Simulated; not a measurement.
Effect of the nuclear size on the curium ion Cm2+, [Rn] 5f8. Method: Dirac Kohn-Sham, LDA (Slater exchange, Perdew-Wang correlation), spin-unpolarised, spherical densities, finite nucleus; open shells fill j = l - 1/2 first; Fermi nuclear charge, rms radius 5.8153 fm; computed with a radial shooting solver on a logarithmic mesh with Libxc functionals. The rms radius is varied about that value; shifts are against it.

rms radius (fm) = 5.1698: total energy shift (eV) -112; density at nucleus (e/bohr^3) 9.292e+06; 1s1/2 shift (meV) -42700; 2s1/2 shift (meV) -7520; 5p1/2 shift (meV) -9.69; 6s1/2 shift (meV) -25.8; 6p1/2 shift (meV) -1.62; 5f7/2 shift (meV) 1.56; 7s1/2 (empty) shift (meV) -3.90
rms radius (fm) = 5.542: total energy shift (eV) -47.9; density at nucleus (e/bohr^3) 8.896e+06; 1s1/2 shift (meV) -18300; 2s1/2 shift (meV) -3220; 5p1/2 shift (meV) -4.16; 6s1/2 shift (meV) -11.1; 6p1/2 shift (meV) -0.695; 5f7/2 shift (meV) 0.669; 7s1/2 (empty) shift (meV) -1.67
rms radius (fm) = 5.8153: total energy shift (eV) 0; density at nucleus (e/bohr^3) 8.632e+06; 1s1/2 shift (meV) 0.000; 2s1/2 shift (meV) 0.000; 5p1/2 shift (meV) 0.000; 6s1/2 shift (meV) 0.000; 6p1/2 shift (meV) 0.000; 5f7/2 shift (meV) 0.000; 7s1/2 (empty) shift (meV) 0.000
rms radius (fm) = 6.1293: total energy shift (eV) 56.1; density at nucleus (e/bohr^3) 8.352e+06; 1s1/2 shift (meV) 21500; 2s1/2 shift (meV) 3770; 5p1/2 shift (meV) 4.89; 6s1/2 shift (meV) 13.0; 6p1/2 shift (meV) 0.815; 5f7/2 shift (meV) -0.784; 7s1/2 (empty) shift (meV) 1.96
rms radius (fm) = 6.7225: total energy shift (eV) 165; density at nucleus (e/bohr^3) 7.882e+06; 1s1/2 shift (meV) 63100; 2s1/2 shift (meV) 11100; 5p1/2 shift (meV) 14.4; 6s1/2 shift (meV) 38.1; 6p1/2 shift (meV) 2.41; 5f7/2 shift (meV) -2.31; 7s1/2 (empty) shift (meV) 5.76

Slopes of the eigenvalues against <r^2> in GHz/fm^2, as finite differences over the two radii next to the reference (eigenvalue slopes, not the field-shift constants of lines): 1s1/2 1400000, 2s1/2 247000, 5p1/2 319, 6s1/2 848, 6p1/2 53.3, 5f7/2 -51.3, 7s1/2 (empty) 128.

Time and hardware: 5 timed runs behind this needed 0.15 to 0.16 s of wall time each (median 0.15 s), on one thread (processor not recorded).
